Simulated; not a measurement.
Task: The californium ion Cf+, configuration [Rn] 5f9 7s2 (not the ground configuration). Calculated with a radial shooting solver on a logarithmic mesh with Libxc functionals: scalar-relativistic Kohn-Sham, BLYP, spin-polarised, spherical densities, finite nucleus; open shells are filled with parallel spins first (spin-orbit coupling, left out, can overturn this in heavy ions); Fermi nuclear charge, rms radius 5.84 fm (estimated from 0.836 A^(1/3) + 0.57 fm). Some entries of the table are withheld. Estimate them.

| orbital | occ. | eigenvalue (hartree) | r(max) (bohr) | <1/r> (bohr^-1) |
|---|---|---|---|---|
| 1s down | 1 | -4979.875 | 0.007212 | 138.0 |
| 1s up | 1 | -4979.875 | 0.007212 | 138.0 |
| 2s up | 1 | -954.8464 | 0.04370 | 32.58 |
| 2s down | 1 | -954.8456 | 0.04370 | 32.58 |
| 2p up | 3 | -774.7913 | 0.03806 | 26.21 |
| 2p down | 3 | -774.7905 | 0.03806 | 26.21 |
| 3s up | 1 | -246.2497 | 0.1242 | 11.93 |
| 3s down | 1 | -246.2251 | 0.1242 | 11.94 |
| 3p up | 3 | -196.9876 | 0.1286 | 10.17 |
| 3p down | 3 | -196.9616 | 0.1286 | 10.17 |
| 3d up | 5 | -158.2504 | 0.1055 | 9.355 |
| 3d down | 5 | -158.2299 | 0.1055 | 9.356 |
| 4s up | 1 | -65.31990 | 0.2757 | 5.230 |
| 4s down | 1 | -65.30407 | 0.2757 | 5.229 |
| 4p up | 3 | -49.26465 | 0.2978 | 4.520 |
| 4p down | 3 | -49.25151 | 0.2978 | 4.520 |
| 4d up | 5 | -34.52064 | 0.3003 | 4.080 |
| 4d down | 5 | -34.50596 | 0.3003 | 4.080 |
| 4f up | 7 | -19.42318 | 0.2576 | 3.742 |
| 4f down | 7 | -19.39970 | 0.2577 | 3.742 |
| 5s up | 1 | -15.26484 | 0.5637 | 2.407 |
| 5s down | 1 | -15.18942 | 0.5631 | 2.413 |
| 5p up | 3 | -10.15559 | 0.6298 | 2.054 |
| 5p down | 3 | -10.05931 | 0.6288 | 2.059 |
| 5d up | 5 | -5.16586 | 0.7039 | 1.723 |
| 5d down | 5 | -5.05409 | 0.7023 | 1.727 |
| 6s up | 1 | (1) | 1.180 | 1.032 |
| 6s down | 1 | (2) | 1.183 | 1.023 |
| 6p up | 3 | -1.30607 | 1.423 | 0.8050 |
| 6p down | 3 | -1.23954 | 1.435 | 0.7909 |
| 5f up | 7 | -0.63218 | 0.8652 | 1.178 |
| 5f down | 2 | -0.52641 | 0.8651 | 1.160 |
| 7s up | 1 | -0.39838 | 2.950 | 0.3721 |
| 7s down | 1 | -0.38841 | 3.001 | 0.3656 |

Result: 
(1) 6s up eigenvalue (hartree): -2.52758
(2) 6s down eigenvalue (hartree): -2.43198

Timing: the calculation behind this took 0.28 s of wall time on one thread (processor not recorded).
